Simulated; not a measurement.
Values are calculated unless marked as measured or tabulated.
Kinetic energies: the exact non-interacting value of the Kohn-Sham orbitals and orbital-free approximations, in hartree. Species: Cu [Ar] 3d10 4s1; Hs2+ [Rn] 5f14 6d5 7s1; Ba+ [Xe] 6s1; Rb4+ [Ar] 3d10 4s2 4p3. Code: a radial shooting solver on a logarithmic mesh with Libxc functionals. Model: non-relativistic Kohn-Sham, PBE, spin-polarised, spherical densities, point nucleus. Every spin shell is full or empty, so the densities are truly spherical. Functionals are evaluated on that one density, not self-consistently.

functional           Cu     Hs2+      Ba+     Rb4+
exact           1639.11  37552.0  7882.87  2933.74
Thomas-Fermi     1533.3    35984   7476.7   2762.7
von Weizsacker   818.53    12012   3157.4   1351.0
TF + vW/5        1697.0    38386   8108.2   3032.9
APBEK            1638.3    37573   7889.4   2937.2
revAPBEK         1642.3    37617   7902.5   2943.5
Perdew 92        1624.4    37321   7828.2   2913.1
Thakkar          1629.7    37233   7832.3   2919.6
PG1              1946.1    41706   9016.1   3435.4
Ernzerhof        1630.7    37385   7847.9   2922.9

Run times: 4 timed runs behind this needed 0.19 to 0.39 s of wall time each, on one thread (processor not recorded).
